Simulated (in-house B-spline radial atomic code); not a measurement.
Orbital energies and mean radii along the 17-electron series, configuration 1s2 2s2 2p6 3s2 3p1/2(2) 3p3/2(3). The effective charge is n√(-2ε), a non-relativistic measure. Computed with an all-electron radial atomic-structure program (B-spline basis): Dirac-Hartree-Fock, jj configuration that fills j = l - 1/2 first, finite nuclei.

```tsv
ion	Z	energy of 2p3/2 (Eh)	mean radius of 2p3/2 (bohr)	energy of 3p1/2 (Eh)	mean radius of 3p1/2 (bohr)	energy of 3s1/2 (Eh)	mean radius of 3s1/2 (bohr)	energy of 3p3/2 (Eh)	mean radius of 3p3/2 (bohr)	effective charge of 2p3/2
Re58+	75	-547.36	0.069626	-236.35	0.17259	-244.02	0.18328	-222.44	0.1843	66.173
Os59+	76	-564.3	0.068599	-244.56	0.16952	-252.39	0.18011	-229.73	0.1814	67.189
Ir60+	77	-581.51	0.0676	-252.95	0.16653	-260.95	0.17703	-237.15	0.17859	68.206
Pt61+	78	-598.99	0.066627	-261.51	0.16362	-269.68	0.17403	-244.69	0.17586	69.224
Au62+	79	-616.74	0.065679	-270.25	0.16078	-278.59	0.1711	-252.36	0.17321	70.242
Hg63+	80	-634.75	0.064757	-279.18	0.15802	-287.68	0.16824	-260.15	0.17062	71.26
Tl64+	81	-653.04	0.063857	-288.28	0.15532	-296.96	0.16545	-268.07	0.16811	72.279
Pb65+	82	-671.6	0.062981	-297.58	0.15269	-306.43	0.16273	-276.11	0.16566	73.299
Bi66+	83	-690.43	0.062126	-307.06	0.15012	-316.09	0.16008	-284.27	0.16328	74.32
Po67+	84	-709.53	0.061291	-316.74	0.14761	-325.95	0.15748	-292.57	0.16096	75.341
At68+	85	-728.9	0.060478	-326.62	0.14515	-336.02	0.15494	-300.99	0.1587	76.362
Rn69+	86	-748.55	0.059683	-336.7	0.14275	-346.28	0.15246	-309.53	0.1565	77.385
Fr70+	87	-768.47	0.058907	-346.99	0.1404	-356.75	0.15003	-318.21	0.15435	78.407
Ra71+	88	-788.66	0.058149	-357.49	0.13811	-367.43	0.14765	-327.01	0.15225	79.431
Ac72+	89	-809.13	0.057409	-368.2	0.13586	-378.34	0.14532	-335.94	0.1502	80.455
Th73+	90	-829.87	0.056685	-379.13	0.13365	-389.46	0.14304	-345	0.14821	81.48
Pa74+	91	-850.89	0.055978	-390.28	0.13149	-400.81	0.14081	-354.19	0.14626	82.505
```

Problem. How does the screening of 2p3/2 change?

Solution. Z less the effective charge goes from 8.83 at Z = 75 to 8.49 at Z = 91; as the effective charge is taken from the energy by the non-relativistic formula, relativistic binding enters this too.

Timing: 17 timed runs behind this took 0.15 to 0.49 s of wall time each (median 0.23 s), on one thread (processor not recorded).
